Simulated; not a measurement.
Species: the seaborgium ion Sg3+. Configuration: [Rn] 5f14 6d3 (the NIST ground configuration). Method: Dirac Kohn-Sham, LDA (Slater exchange, Perdew-Wang correlation), spin-unpolarised, spherical densities, point nucleus; open shells fill j = l - 1/2 first; computed with a radial shooting solver on a logarithmic mesh with Libxc functionals.

Spin-orbit splittings of the eigenvalues, e(l+1/2) - e(l-1/2), with zeta = 2 splitting/(2l+1) and mean radii in bohr:

| shell | occ. | splitting (eV) | zeta (eV) | <r> j=l-1/2 | <r> j=l+1/2 |
|---|---|---|---|---|---|
| 2p | 6 | 7988 | 5325 | 0.03521 | 0.04758 |
| 3p | 6 | 1908 | 1272 | 0.1092 | 0.1313 |
| 3d | 10 | 346.6 | 138.6 | 0.1122 | 0.1184 |
| 4p | 6 | 531.5 | 354.3 | 0.2488 | 0.2900 |
| 4d | 10 | 90.22 | 36.09 | 0.2822 | 0.2935 |
| 4f | 14 | 25.90 | 7.399 | 0.2739 | 0.2792 |
| 5p | 6 | 145.8 | 97.18 | 0.5173 | 0.6018 |
| 5d | 10 | 21.07 | 8.430 | 0.6469 | 0.6742 |
| 5f | 14 | 3.714 | 1.061 | 0.8521 | 0.8759 |
| 6p | 6 | 25.51 | 17.01 | 1.179 | 1.430 |
| 6d | 3 | 1.871 | 0.7484 | 1.930 | 2.035 |

Timing: the run behind this needed 0.3 s of wall time on one thread (processor not recorded).
